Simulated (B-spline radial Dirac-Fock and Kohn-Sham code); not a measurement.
Conversion-electron coefficients: Rf, 10.3 keV

Z = 104 (rutherfordium), transition energy 10.3 keV. These are calculated numbers from a radial B-spline solver; the model is a Dirac-Hartree-Slater potential of the neutral atom with a Latter tail (no hole, which puts coefficients of high multipoles low close above an edge), finite nucleus with surface currents. The K shell is not open to conversion at this energy. Subshells that would emit electrons below 1 keV are left out.

The run's input, task.json:

```json
{"items": [{
  "Z": 104,
  "q": 0,
  "cfg": [[1, 0, 2], [2, 0, 2], [2, 1, 6], [3, 0, 2], [3, 1, 6], [3, 2, 10], [4, 0, 2], [4, 1, 6], [4, 2, 10], [4, 3, 14], [5, 0, 2], [5, 1, 6], [5, 2, 10], [5, 3, 14], [6, 0, 2], [6, 1, 6], [6, 2, 2], [7, 0, 2]],
  "A": 267,
  "rrms": 5.9532,
  "do": "conversion",
  "gamma": [10.3],
  "edges": {"M1": 8160.4, "M2": 7738.15, "M3": 6009.08, "M4": 5335.98, "M5": 5013.52, "N1": 2236.96, "N2": 2034.32, "N3": 1554.25, "N4": 1232.73, "N5": 1149.17, "N6": 724.29, "N7": 700.32, "O1": 534.75, "O2": 447.75, "O3": 318.25, "O4": 190.03, "O5": 170.95, "P1": 82.15}
}]}
```

Command: `python xray2_run.py task.json out`

| subshell | electron energy (keV) | E1 | E3 | M1 | M3 | M4 |
| --- | --- | --- | --- | --- | --- | --- |
| M1 | 2.14 | 0.538 | 225000 | 2200 | 1.84e+08 | 7.74e+09 |
| M2 | 2.56 | 1.06 | 9.34e+07 | 351 | 1.83e+06 | 2.70e+07 |
| M3 | 4.29 | 2.94 | 7.62e+07 | 8.97 | 2.35e+09 | 8.80e+11 |
| M4 | 4.96 | 3.41 | 2.45e+07 | 1.81 | 2.02e+07 | 3.92e+09 |
| M5 | 5.29 | 4.36 | 4.90e+07 | 0.840 | 7.56e+07 | 4.81e+11 |
| total |  | 16.7 | 3.54e+08 | 3550 | 3.73e+09 | 2.03e+12 |

Task: For a pure M3 transition, what fraction of decays emits a photon?

Result: 1/(1 + α) = 2.68e-10 with the total α = 3.73e+09; the total includes the outer subshells that are not listed.
